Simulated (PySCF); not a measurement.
Ranking problems on computed properties.

All species are isolated and taken at one optimised geometry, non-relativistic unless stated; the electronic structure was computed with PySCF and density fitting.

Dipoles, sizes and rotational constants follow the conformer. The torsions of the flexible species, by atom-mapped SMILES:
- `[CH3:1][CH:2]([CH3:3])/[C:4]([F:5])=[CH:6]\[C:7](=[O:8])[Cl:9]`: C1–C2–C4–F5 -83°, C4–C6–C7–O8 -6°
- `[NH2:1][c:2]1[cH:3][cH:4][cH:5][c:6]([F:7])[cH:8]1`: H–N1–C2–C3 20°, H–N1–C2–C3 163°
- `[CH3:1][C@@H:2]([C:3]([F:4])=[C:5]([F:6])[F:7])/[C:8]([F:9])=[CH:10]\[F:11]`: C1–C2–C3–F4 -91°, C1–C2–C8–F9 178°
- `[CH2:1]=[CH:2][C@@:3]1([O:4][CH3:5])[CH2:6][C@H:7]1[C:8](=[O:9])[F:10]`: C1–C2–C3–O4 16°, C2–C3–O4–C5 77°, C6–C7–C8–O9 22°
- `[CH2:1]=[CH:2][N:3]=[C:4]=[O:5]`: C1–C2–N3–C4 0°
- `[CH:1]#[C:2][CH2:3][P@:4](=[O:5])([O-:6])[C:7]([CH3:8])([CH3:9])[CH3:10]`: C2–C3–P4–O5 -177°, C3–P4–C7–C8 -54°
- `[CH2:1]=[CH:2]/[C:3]([C:4]#[N:5])=[CH:6]\[F:7]`: C1–C2–C3–C4 0°
- `[CH2:1]=[CH:2][C:3](=[CH2:4])[C:5]([F:6])([F:7])[C:8]([F:9])([F:10])[F:11]`: C1–C2–C3–C4 -178°, C2–C3–C5–F6 -42°, C3–C5–C8–F9 175°

The conformers of `C[C@@H]1COC=C(Cl)[C@H]1F` and `OCCC[PH2+]c1ccco1` aren't listed.

Question: Rank by HOMO energy, highest first (PBE0/pcSseg-1 at GFN2-xTB geometries).
A. `CC(C)/C(F)=C\C(=O)Cl`
B. `C[C@@H](C(F)=C(F)F)/C(F)=C\F`
C. `C[C@@H]1COC=C(Cl)[C@H]1F`
D. `OCCC[PH2+]C1=CC=CO1`
E. `Fc1ccccn1`
F. `c1c2cnccc2cc(Cl)c1`
G. `c1ccc(N)cc1F`
H. `FC([C@@H]1C[C@]1(OC)C=C)=O`

Answer: G (-6.12 eV), C (-6.78 eV), F (-7.02 eV), B (-7.39 eV), H (-7.53 eV), E (-7.74 eV), A (-8.25 eV), D (-10.75 eV).

By how much do the two ends of that ranking differ?

By 4.63 eV, between `Nc1cccc(F)c1` and `OCCC[PH2+]c1ccco1`.

Question: Rank by smallest rotational constant, highest first (GFN2-xTB).
A. `CC(C)/C(F)=C\C(=O)Cl`
B. `C=C[C@@]1(OC)C[C@H]1C(=O)F`
C. `C=CN=C=O`
D. `Clc1ccc2cnccc2c1`
E. `FC1=CC=CC=N1`
F. `C#CC[P@](=O)([O-])C(C)(C)C`
G. `Nc1cc(ccc1)F`
H. `C=C/C(C#N)=C\F`

Answer: C (2.594 GHz), E (1.862 GHz), H (1.377 GHz), G (1.221 GHz), F (0.839 GHz), B (0.781 GHz), A (0.622 GHz), D (0.485 GHz).

Question: Rank by dipole moment, lowest first (PBE0/pcSseg-1 at GFN2-xTB geometries).
A. `C=C[C@@]1(OC)C[C@H]1C(=O)F`
B. `C=C/C(C#N)=C\F`
C. `Clc1ccc2cnccc2c1`
D. `C=CC(=C)C(F)(F)C(F)(F)F`
E. `Fc1ccccn1`

Answer: C (0.81 D), D (2.39 D), B (2.60 D), E (3.36 D), A (3.95 D).

By how much do the two ends of that ranking differ?

By 3.14 D, between `C=C[C@@]1(OC)C[C@H]1C(=O)F` and `Clc1ccc2cnccc2c1`.

Question: Rank by HOMO–LUMO gap, highest first (PBE0/pcSseg-1 at GFN2-xTB geometries).
A. `Clc1cc2ccncc2cc1`
B. `C=C/C(C#N)=C\F`
C. `C=CC(=C)C(F)(F)C(F)(F)F`
D. `C[C@@H](C(F)=C(F)F)/C(F)=C\F`
E. `FC1=CC=CC=N1`

Answer: D (7.47 eV), E (6.64 eV), C (5.91 eV), B (5.67 eV), A (5.16 eV).

Give the two extremes of that set in kcal/mol.

`Clc1ccc2cnccc2c1`: 119 kcal/mol; `C[C@@H](C(F)=C(F)F)/C(F)=C\F`: 172 kcal/mol.

Timing: 12 timed runs behind this (PBE0/pcSseg-1 NMR shielding; inputs of 8 to 22 atoms) took 8.8 s to 3 min of wall time each (median 39 s), on one thread of various Arm Neoverse and Intel Xeon processors (where recorded). Some hosts were shared, so the times are rough.
